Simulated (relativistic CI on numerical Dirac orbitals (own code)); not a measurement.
Radial Dirac CI calculation of Cf VI: levels, rates and radial parameters.

Command:

```sh
python run_levels.py task.json out
```

Input:

```
atom Cf  Z=98  charge=5  electrons=93
nucleus A=251  rms_radius_fm=5.8435
hamiltonian dirac-coulomb  breit=on  qed=on  c_scale=1
orbitals kli  potential=per-configuration
slater_scale 0.85
correlation p86
mixing on
configurations
  [Rn] 5f7
  [Xe] 4f14 5d10 5f9 6s2 6p4
  [Xe] 4f14 5d10 5f8 6s2 6p5
  [Rn] 5f6 6d
end
```

Hardware: one thread of Neoverse-V1, on a shared host. Rates were computed among at most 60 levels.

Problem. How large is the problem, and how long does it take?

Solution. 7605 determinants at the lowest M give 7605 levels; 37 SCF iterations in all; about 15 s of CPU and 0.35 GiB at the peak.
